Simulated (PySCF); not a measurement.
**[Ra(CH3)3]− at several levels of theory**

Computed with PySCF 2.14.0 (density fitting, no spin-orbit coupling) at the geometry relaxed with PBE0:

```xyz
13
[Ra(CH3)3]− (singlet)
Ra    0.0000    0.0000    0.6810
C     2.8299   -0.0045   -0.0051
H     3.1009    0.7337   -0.7933
H     3.4979    0.2506    0.8514
H     3.2184   -0.9782   -0.3814
C    -1.4110    2.4530   -0.0051
H    -2.1859    2.3186   -0.7933
H    -1.9660    2.9040    0.8514
H    -0.7621    3.2763   -0.3814
C    -1.4188   -2.4485   -0.0051
H    -0.9150   -3.0524   -0.7933
H    -1.5319   -3.1546    0.8514
H    -2.4563   -2.2981   -0.3814
```

```tsv
level	basis	state	HOMO (eV)	gap (eV)	charge on Ra1 (e)	dipole about the centre of mass (D)	largest force component (eV/Å)
PBE0	Ra CRENBL with ECP78, C def2-SVP, H def2-SVP	singlet	-0.61	2.91	0.99	4.96	0.01
M06-L	the same	singlet	0.43	2.11	1.15	5.28	0.13
PBE0	Ra CRENBL with ECP78, C def2-TZVP, H def2-TZVP	singlet	-0.88	3.10	1.44	5.36	0.47
PBE0	Ra cc-pVDZ-X2C, C x2c-SVPall, H x2c-SVPall	singlet	-0.68	2.96	0.65	5.09	0.17
```

Charges are Mulliken's, which hang on the basis. The relaxation used the grid (50, 194), these runs (75, 302) or, all-electron (x2c bases, spin-free X2C Hamiltonian), (99, 590).

Task: A further run in the first row's basis gives HOMO (eV) -3.39, gap (eV) 6.67, charge on Ra1 (e) 1.30, dipole about the centre of mass (D) 5.69, largest force component (eV/Å) 0.57. Which level was it?
A. HF
B. TPSSh
C. revPBE

Result: A. The others give HOMO 0.50 eV (revPBE); -0.01 eV (TPSSh).

In the first row's basis the gap widens with exact exchange: 1.4 to 2.1 eV for revPBE, M06-L (none); 2.2 to 2.9 eV for TPSSh, PBE0 (a fixed share); 6.7 eV for Hartree–Fock (rising or full at long range).

The highest filled level of some runs lies above zero, as often for anions with such functionals and bases.

Run times: 7 timed runs behind this (inputs of 13 atoms) needed 3.3 to 58 s of wall time each (median 13 s), on 2 threads of Arm Neoverse V1. The hosts were shared with other jobs.
